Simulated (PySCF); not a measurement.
**19F chemical shifts**

Computed data (PySCF): structure optimised with GFN2-xTB, σ from GIAO-PBE0/pcSseg-1. Relativity neglected, single conformer, in vacuum, averaged over atoms made equivalent by symmetry, fast rotation or ring inversion.

Shieldings were converted by a linear fit to measured shifts: 19F: δ = 146.13 − 0.903σ +14.6 on sp3 carbon (rms 6.0 ppm, 223 shifts, 7.0 ppm with the 5 outliers that the fit left out vs CFCl3, solution or neat liquid). Occasional misses reach two or three times the rms, and more in compound classes unlike the fitted ones.

(1) Give the 19F shifts of `F/C(=C\[SiH3])[SiH2]P`, `C#C[C@@]1(F)C[C@@H]1F`, `CC/C(=C\F)CCO`.

(2) Match the shifts 42.6, -68.1, -127.4, -178.2 ppm to `CCC(=O)C[C@H](C)F`, `C/C(=C/F)CCCO`, `F/C([SiH3])=C\[SiH2]P`, `CC(C)CCC(=O)F`.

Results:

(1) 
| compound | environment | δ (ppm) |
| --- | --- | --- |
| F/C(=C\[SiH3])[SiH2]P | vinylic fluorine | -61.6 |
| [CH:1]#[C:2][C@@:3]1([F:4])[CH2:5][C@@H:6]1[F:7] | F4: fluorine on an sp3 carbon | -198.7 |
| [CH:1]#[C:2][C@@:3]1([F:4])[CH2:5][C@@H:6]1[F:7] | F7: fluorine on an sp3 carbon | -208.6 |
| CC/C(=C\F)CCO | vinylic fluorine | -127.1 |

(2) 42.6: CC(C)CCC(=O)F (fluorine bonded to C); -68.1: F/C([SiH3])=C\[SiH2]P (vinylic fluorine); -127.4: C/C(=C/F)CCCO (vinylic fluorine); -178.2: CCC(=O)C[C@H](C)F (fluorine on an sp3 carbon).

Timing: 7 timed runs behind this (PBE0/pcSseg-1 NMR shielding; inputs of 11 to 19 atoms) needed 19 to 67 s of wall time each (median 34 s), on one thread of various Arm Neoverse processors. The hosts were shared with other jobs.
